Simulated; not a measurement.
`N[CH2][ZnH]` + H₂O → `O[CH2][ZnH]` + NH₃ at 500 K and 1 bar (formal hydrolysis of a C–N bond).

Isolated molecules relaxed with PBE0-D4/def2-TZVP; ΔE leaves out vibrations. CCSD(T)/CBS is the MP2 limit (def2-TZVPP, def2-QZVPP) plus CCSD(T) − MP2 in def2-TZVPP, frozen cores. This one scheme is used for every species. Scalar relativity is left out up to krypton. One conformer a species, not always the lowest.

```csv
species,CCSD(T)/CBS energy (Eh),H − E (kJ/mol),S (J/(mol·K))
`N[CH2][ZnH]`,-1874.10358,190.3,341.3
H₂O,-76.37941,73.2,206.3
`O[CH2][ZnH]`,-1893.96502,155.5,338.3
NH₃,-56.50880,108.2,211.8
```

H − E and S are ideal-gas, rigid-rotor, harmonic terms from PBE0-D4/def2-TZVP, for one conformer and one mirror image of each species. 1 Eh = 2625.50 kJ/mol, R = 8.31446 J/(mol·K).

Q: By hand: ΔE, ΔH, ΔS and ΔG.

A: ΔE = (-1893.96502) + (-56.50880) − (-1874.10358) − (-76.37941) = 0.00917 Eh = 24.1 kJ/mol. Δ(H − E) = 155.5 + 108.2 − 190.3 − 73.2 = 0.2, so ΔH = 24.3 kJ/mol. ΔS = 338.3 + 211.8 − 341.3 − 206.3 = 2.5 J/(mol·K). ΔG = 24.3 − 500 × (2.5)/1000 = 23.1 kJ/mol.

Q: By hand: the equilibrium constant, and the temperature at which ΔG would vanish if ΔH and ΔS stayed fixed.

A: log₁₀ K = −ΔG/(RT ln 10) = -2.4. ΔG = 0 at ΔH/ΔS = 9720 K, far beyond where these terms or the molecules hold.

The number of gas molecules stays the same, so ΔS is small and ΔH decides. A doubt of 5 kJ/mol in ΔE shifts log₁₀ K by 0.5 here. Other conformers and mirror images would add mixing entropy, several J/(mol·K) or more a flexible species. These are equilibria of isolated gas molecules and say nothing of rates. Largest T1 diagnostic: 0.014 (customary marks: 0.02 for closed shells, 0.045 for open ones).

Wall-clock times of runs on species here (3 to 8 atoms): CCSD(T)/def2-TZVPP single point (2 runs), 0.3 to 1.6 s each; PBE0-D4/def2-TZVPP single point (4 runs), 0.2 to 3.3 s each; CCSD(T)/def2-QZVPP single point (2 runs), 1.4 to 10 s each; PBE0-D4/def2-TZVP relaxation (4 runs), 0.8 to 22 s each; PBE0-D4/def2-TZVP vibrational analysis (4 runs), 0.8 s to 1.8 min each. They ran on 2 threads of various AMD EPYC and Arm Neoverse processors (where recorded). Some hosts were shared, so the times are rough. The program was a development build.
